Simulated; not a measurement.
`O[BH][GeH3]`. Total charge 0; spin multiplicity 1.

Cartesian coordinates in Å:
```
O -1.6117 0.1740 0.8951
B -0.4716 -0.4797 0.5949
Ge 0.8397 0.3772 -0.7604
H -2.1668 -0.2876 1.5311
H -0.2375 -1.5404 1.1153
H 0.3572 1.7291 -1.3143
H 2.2189 0.5970 -0.1069
H 1.0719 -0.5697 -1.9549
```

**Question.** What are the harmonic wavenumbers in cm⁻¹ at PBE0-D4/def2-TZVP (finite differences of forces, unscaled)? (Estimate.)

**Answer.** The calculation gave: 66, 225, 383, 444, 600, 630, 807, 865, 885, 908, 989, 1181, 1366, 2130, 2130, 2147, 2553, 3846.

**Question.** Is this a minimum?

**Answer.** Yes, all 18 modes are real.

**Question.** Give the ideal-gas thermochemistry at 298.15 K and 1 bar (rigid rotor, harmonic oscillator; point group Cs, symmetry number 1).

**Answer.** Zero-point energy 132.5 kJ/mol; H(298) − E = 149.1 kJ/mol; entropy 309.3 J/(mol·K), of which translation 166.8, rotation 101.9, vibration 40.6; G(298) − E = 56.9 kJ/mol. Modes under 100 cm⁻¹ are hindered rotations or soft bends, so the harmonic entropy is rough.

**Question.** And at 400, 500, 600, 800 and 1000 K?

**Answer.** 
```
T (K)  H − E (kJ/mol)  S (J/mol/K)  G − E (kJ/mol)
  400           158.3        335.7            24.0
  500           168.7        358.9           -10.7
  600           180.3        379.9           -47.7
  800           206.0        416.8          -127.5
 1000           234.3        448.4          -214.1
```

Wall times of runs on this molecule (8 atoms): PBE0-D4/def2-TZVP relaxation, 18 s; PBE0-D4/def2-TZVP vibrational analysis, 53 s. They ran on 2 threads of Intel Xeon Platinum 8581C. The hosts were shared, so the times are rough. The program was a development build.
